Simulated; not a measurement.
Reactions of `[AlH2][SiH]1CSC1`.

Program: an electronic-structure code. Geometries: PBE0-D4/def2-TZVP. ΔE: electronic, gas phase. CCSD(T)/CBS adds triple-zeta CCSD(T) − MP2 to the extrapolated MP2 energy (def2 sets, frozen cores). This one scheme is used for every species, atoms too. Double bonds are as drawn, so ΔE can hold a change between cis and trans. DFT in def2-TZVPP. B3LYP here is the variant with VWN-RPA as its local correlation; programs differ in this. Open shells (•) are unrestricted, without spin–orbit coupling. Spin–orbit coupling would lower the free atoms: a little for Al, C, S, Si. One conformer a species, not always the lowest. Close contacts that the SMILES don't draw, and that count in the energies: S···Al 2.51 Å in `[AlH2][SiH]1CSC1`; S···Si 2.59 Å in `C1[SiH2]CS1`; H···Al 1.95 Å in `CB[NH][AlH2]`.

```json
{"reaction": "`[AlH2][SiH]1CSC1` + `CCCS` → `CCC[S][AlH2]` + `C1[SiH2]CS1`", "B3LYP-D4 (kcal/mol)": "-19.9", "CCSD/CBS(def2) (kcal/mol)": "-19.5", "MP2/CBS(def2) (kcal/mol)": "-18.1", "HF/CBS(def2) (kcal/mol)": "-27.8", "CCSD(T)/CBS(def2) (kcal/mol)": "-17.9"}
{"reaction": "`[AlH2][SiH]1CSC1` + `CBN` → `CB[NH][AlH2]` + `C1[SiH2]CS1`", "B3LYP-D4 (kcal/mol)": "-9.5", "CCSD/CBS(def2) (kcal/mol)": "-10.0", "MP2/CBS(def2) (kcal/mol)": "-8.4", "HF/CBS(def2) (kcal/mol)": "-16.0", "CCSD(T)/CBS(def2) (kcal/mol)": "-8.6"}
{"reaction": "`[AlH2][SiH]1CSC1` + H₂ → `C1[SiH2]CS1` + `[AlH3]`", "B3LYP-D4 (kcal/mol)": "3.6", "CCSD/CBS(def2) (kcal/mol)": "3.5", "MP2/CBS(def2) (kcal/mol)": "8.4", "HF/CBS(def2) (kcal/mol)": "-9.7", "CCSD(T)/CBS(def2) (kcal/mol)": "6.5"}
{"reaction": "`[AlH2][SiH]1CSC1` → `C=C[SiH2][S][AlH2]`", "B3LYP-D4 (kcal/mol)": "-35.5", "CCSD/CBS(def2) (kcal/mol)": "-33.7", "MP2/CBS(def2) (kcal/mol)": "-30.1", "HF/CBS(def2) (kcal/mol)": "-46.8", "CCSD(T)/CBS(def2) (kcal/mol)": "-31.8"}
{"reaction": "`[AlH2][SiH]1CSC1` + `O/C=N/[SiH3]` → `[AlH2][O]/C=N\\[SiH3]` + `C1[SiH2]CS1`", "B3LYP-D4 (kcal/mol)": "-21.5", "CCSD/CBS(def2) (kcal/mol)": "-20.5", "MP2/CBS(def2) (kcal/mol)": "-18.2", "HF/CBS(def2) (kcal/mol)": "-30.7", "CCSD(T)/CBS(def2) (kcal/mol)": "-18.4"}
{"reaction": "`[AlH2][SiH]1CSC1` + `SBS` → `[AlH2][S]BS` + `C1[SiH2]CS1`", "B3LYP-D4 (kcal/mol)": "-17.0", "CCSD/CBS(def2) (kcal/mol)": "-16.6", "MP2/CBS(def2) (kcal/mol)": "-15.6", "HF/CBS(def2) (kcal/mol)": "-24.2", "CCSD(T)/CBS(def2) (kcal/mol)": "-15.2"}
{"reaction": "`[AlH2][SiH]1CSC1` + `BO[SiH3]` → `[AlH2][BH]O[SiH3]` + `C1[SiH2]CS1`", "B3LYP-D4 (kcal/mol)": "17.5", "CCSD/CBS(def2) (kcal/mol)": "18.3", "MP2/CBS(def2) (kcal/mol)": "22.8", "HF/CBS(def2) (kcal/mol)": "11.0", "CCSD(T)/CBS(def2) (kcal/mol)": "20.2"}
{"reaction": "`[AlH2][SiH]1CSC1` → Al• + 2 C• + 7 H• + S• + Si•", "B3LYP-D4 (kcal/mol)": "951.0", "CCSD/CBS(def2) (kcal/mol)": "942.3", "MP2/CBS(def2) (kcal/mol)": "967.9", "HF/CBS(def2) (kcal/mol)": "699.3", "CCSD(T)/CBS(def2) (kcal/mol)": "957.9"}
{"reaction": "`[AlH2][SiH]1CSC1` + HCl → `[AlH2][Cl]` + `C1[SiH2]CS1`", "B3LYP-D4 (kcal/mol)": "-32.4", "CCSD/CBS(def2) (kcal/mol)": "-32.5", "MP2/CBS(def2) (kcal/mol)": "-30.5", "HF/CBS(def2) (kcal/mol)": "-44.0", "CCSD(T)/CBS(def2) (kcal/mol)": "-30.2"}
{"reaction": "`[AlH2][SiH]1CSC1` → `C[C]1([SiH3])[AlH][S]1`", "B3LYP-D4 (kcal/mol)": "-7.1", "CCSD/CBS(def2) (kcal/mol)": "-5.8", "MP2/CBS(def2) (kcal/mol)": "-6.0", "HF/CBS(def2) (kcal/mol)": "-10.6", "CCSD(T)/CBS(def2) (kcal/mol)": "-5.1"}
```

Largest T1 diagnostic: 0.018, for Al•.

Wall-clock times of runs on species here (2 to 14 atoms): PBE0-D4/def2-TZVPP single point (18 runs), 0.05 to 5.5 s each; B3LYP-D4/def2-TZVPP single point (18 runs), 0.1 to 8.5 s each; PBE0-D4/def2-TZVP relaxation (18 runs), 0.15 to 72 s each; CCSD(T)/def2-TZVPP single point (18 runs), 0.1 s to 15 min each; PBE0-D4/def2-TZVP vibrational analysis (13 runs), 0.15 s to 4.2 min each. They ran on 2 to 4 threads of various AMD EPYC, Arm Neoverse and Intel Xeon processors (where recorded). Some hosts were shared with other jobs. The program was a development build.
